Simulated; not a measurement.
Cu(PH3)(CN) (CH3CuNP). Charge 0, multiplicity 1. Geometry relaxed at PBE-D4/def2-SVP.

```
atom   x (Å)   y (Å)   z (Å)
 Cu1  -0.140   0.696  -0.477
  P2   0.226  -1.088   0.742
  H3  -0.061  -1.053   2.143
  H4   1.549  -1.625   0.827
  H5  -0.460  -2.305   0.431
  C6  -0.456   2.207  -1.507
  N7  -0.658   3.168  -2.159
```

Task: Estimate the harmonic wavenumbers at RKS PBE-D4/def2-SVP (unscaled). Is this a minimum?

Result: 69, 69, 259, 259, 303, 429, 429, 450, 973, 1071, 1071, 2195, 2376, 2389, 2389 cm⁻¹. Yes, no mode is imaginary beyond noise. Zero-point energy 88.1 kJ/mol. It took 26 s on 4 threads of Arm Neoverse V1 on a shared host.
